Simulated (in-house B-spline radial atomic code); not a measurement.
Spin-orbit splittings of orbital energies (j = l + 1/2 less j = l - 1/2) and ratios of mean radii (lower j over upper j) along the 79-electron series, configuration [Xe] 4f14 5d10 5f1. Computed with a B-spline radial code for spherical atoms: Dirac-Hartree-Fock, average of the configuration, finite nuclei.

For ions that NIST doesn't list, the configuration is carried over from the isoelectronic series.

```tsv
ion	Z	splitting of 4f (eV)	radius ratio of 4f	splitting of 5f (eV)	radius ratio of 5f	splitting of 4d (eV)	radius ratio of 4d
Lr24+	103	22.528	0.98249	4.5598	0.98786	80.38	0.9644
Rf25+	104	23.856	0.9822	4.9889	0.9877	84.629	0.9638
Db26+	105	25.241	0.98191	5.4408	0.98754	89.05	0.96319
Sg27+	106	26.685	0.98161	5.9163	0.98737	93.648	0.96257
Bh28+	107	28.188	0.9813	6.4161	0.9872	98.428	0.96195
Hs29+	108	?	?	?	?	?	?
Mt30+	109	31.38	0.98067	7.4914	0.98684	108.55	0.96067
Ds31+	110	33.072	0.98035	8.0684	0.98665	113.91	0.96002
Rg32+	111	?	?	?	?	?	?
Cn33+	112	?	?	?	?	?	?
Fl35+	114	40.516	0.97902	10.656	0.98587	137.4	0.95733
Mc36+	115	42.554	0.97867	11.376	0.98566	143.82	0.95663
Lv37+	116	44.667	0.97832	12.128	0.98546	150.46	0.95593
Ts38+	117	46.855	0.97797	12.911	0.98524	157.34	0.95522
Og39+	118	49.121	0.97761	13.727	0.98503	164.46	0.9545
```

Question: Fill in the row of Hs29+.

Answer: splitting of 4f (eV): 29.752; radius ratio of 4f: 0.98099; splitting of 5f (eV): 6.9408; radius ratio of 5f: 0.98702; splitting of 4d (eV): 103.39; radius ratio of 4d: 0.96131.

Question: Fill in the row of Rg32+.

Answer: splitting of 4f (eV): 34.83; radius ratio of 4f: 0.98003; splitting of 5f (eV): 8.6725; radius ratio of 5f: 0.98646; splitting of 4d (eV): 119.46; radius ratio of 4d: 0.95936.

Question: Fill in the row of Cn33+.

Answer: splitting of 4f (eV): 36.655; radius ratio of 4f: 0.97969; splitting of 5f (eV): 9.3047; radius ratio of 5f: 0.98627; splitting of 4d (eV): 125.23; radius ratio of 4d: 0.95869.

Question: With what power of Z does the column «splitting of 5f (eV)» change over this range?

Answer: A fit of the logarithm of its size against log Z from Z = 103 to 118 has slope 8.06. An unscreened hydrogenic electron would give 4 at low Z; screening makes the apparent power larger near the neutral end, and relativity raises it again at high Z.

Cost: 15 timed runs behind this took 0.8 to 2.1 s of wall time each (median 1.4 s), on one thread (processor not recorded).
